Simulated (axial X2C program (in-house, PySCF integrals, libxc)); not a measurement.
Levels of CnN by electron attachment to CnN⁺ (EOM-EA-CCSD)

Computed with an axial X2C code built on PySCF integrals: two-component X2C with atomic mean-field Coulomb and Gaunt terms, Gaussian nuclei, basis Cn dyall-acv3z, N dyall-av3z with contracted cores.

R = 1.845 Å (0.920 times 2.006 Å, the PBE0 minimum at charge 0 for the lowest determinant).

Levels of CnN obtained by attaching an electron to CnN⁺:

```csv
Ω,binding energy (eV),above lowest (cm⁻¹),attached spinor,one-particle weight
3/2,8.934,0,"75% N pπ, 9% Cn pπ, 8% Cn dπ",0.87
1/2,8.220,5754,"30% Cn pσ, 22% N pσ, 16% Cn dσ",0.94
1/2,5.012,31633,"65% Cn pπ, 11% N pπ, 7% N dπ",0.66
3/2,3.629,42785,"73% Cn pπ, 15% N pπ",0.77
```

This point took 50 s on 1 thread of Arm Neoverse N1, on a shared host.

Reference electrons by ω block (each with its −ω partner): 1/2: 32, 3/2: 17, 5/2: 8, 7/2: 2. 16 electrons of CnN⁺ correlated (inner shells frozen), 92 natural virtual spinors (a truncated set); levels can be off by some tenths of an eV. Roots sought by Ω: (1/2: 5, 3/2: 4, 5/2: 2, 7/2: 1); the list ends where they run out and leaves out roots under 60 % one-particle weight. The solver can skip a root, and states that need a further excitation, which the method places far too high, are missing though they may lie low or lowest. T1 of the reference 0.037 (Lee–Taylor). The reference was not checked to be the lowest state of its species. Number of frozen shells: Cn 6 s, 5 p, 3 d, 2 f; N 1 s. Large amplitudes in the reference (orbital relaxation or multireference character) lower the reliability.
